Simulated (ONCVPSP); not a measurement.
**Scattering properties, ONCV potential for Np (Z = 93)**

```
Element                 : Np
Generator               : ONCVPSP 4.0.1
Type                    : optimised norm-conserving Vanderbilt (ONCV)
Functional              : PBE
Relativity              : fully relativistic
Frozen core             : [Xe] 4f14 5d10
Valence charge          : 15
Reference configuration : 5f4 6s2 6p6 6d1 (charge +2)
Partial waves           : 6s: rc 2.45 bohr, ncon 4, nbas 8, qcut 6.4 1/bohr, 2 projectors, debl 1.1 Ha; 6p: rc 2.55 bohr, ncon 5, nbas 8, qcut 6.5 1/bohr, 3 projectors, debl 0.9 Ha; 6d: rc 3.05 bohr, ncon 5, nbas 10, qcut 6.2 1/bohr, 3 projectors, debl 0.7 Ha; 5f: rc 1.25 bohr, ncon 5, nbas 8, qcut 9.7 1/bohr, 2 projectors, debl 1.2 Ha
Local potential         : polynomial inside 0.90 bohr (lpopt 5, dvloc0 3 Ha)
Core correction         : polynomial model core, fcfact 0.4
```

Open shells are filled in proportion to 2j + 1.

In the s channel the program set the typed energies aside and used -2.314, 0.050 Ha. In the p channel the program set the typed energies aside and used -1.280, 0.250, 1.150 Ha (j = l + 1/2; the other j can differ).

The phase is arctan(r·R′/R) of the radial function R(r), unwrapped; energies in Ha, scanned from -4 to 5 Ha. A pole is an energy at which the radial function vanishes at the test radius. The pseudo phase is shifted by a multiple of π to meet the all-electron one at the reference energy, and phase errors are pseudo minus all-electron; the curves can meet again beyond the range given. Levels narrower than the energy grid can be missing from the lists of poles. Where the grid stepped over a known ghost or core level, its pole and its step of π were put in at the level’s energy.

```
channel  radius (bohr)  reference energy (Ha)  poles, all-electron       poles, pseudo  unbroken range about the reference energy with phases within 0.05 rad  phase error 1 Ha above the reference energy (rad)
      s           2.49                  -2.31          -2.18, 2.23   -2.18, 2.17, 4.02                                                              below 3.1                                             -0.000
   p3/2           2.58                  -1.28          -0.93, 3.29         -0.93, 3.29                                                        the whole range                                             +0.000
   p1/2           2.58                  -1.64          -1.44, 2.56  -3.94, -1.44, 2.56                                                             above -3.9                                             +0.000
   d5/2           3.09                  -0.51          -0.09, 2.74         -0.09, 2.74                                                              below 4.2                                             +0.000
   d3/2           3.09                  -0.54          -0.16, 2.62         -0.16, 2.62                                                              below 4.2                                             +0.000
   f7/2           1.27                  -0.62                 2.24                2.24                                                        the whole range                                             +0.000
   f5/2           1.27                  -0.66                 2.10          2.08, 4.78                                                              below 4.2                                             -0.001
```

Note: ghosts flagged at negative energy: s at -508.7 eV, p3/2 at -195.4 eV, f7/2 at -3633.1 eV, p1/2 at -107.3 eV, d5/2 at -10.2 eV; GHOST(+) flagged for d3/2 at 2.98 eV, s at 98.9 eV, f5/2 at 126.8 eV. A true bound ghost makes a file unfit for plane-wave use.

Phases in the d5/2 channel:

```
E (Ha)  all-electron  pseudo
 -3.98         1.429   1.429
 -3.50         1.416   1.416
 -3.02         1.398   1.398
 -2.54         1.373   1.373
 -2.06         1.335   1.335
 -1.58         1.260   1.260
 -1.10         1.039   1.039
 -0.62        -0.768  -0.768
 -0.14        -1.545  -1.545
  0.34        -1.768  -1.768
  0.82        -2.358  -2.358
  1.30        -4.258  -4.258
  1.78        -4.556  -4.556
  2.26        -4.653  -4.653
  2.74        -4.712  -4.712
  3.22        -4.765  -4.766
  3.70        -4.837  -4.841
  4.18        -5.020  -5.053
  4.66        -6.726  -7.072
```

The phases are scanned on a grid, which can step over a narrow ghost, so a range of agreement may be shorter than given.

Time and hardware: the ONCVPSP run behind this took 15 s of wall time on one thread (processor not recorded).
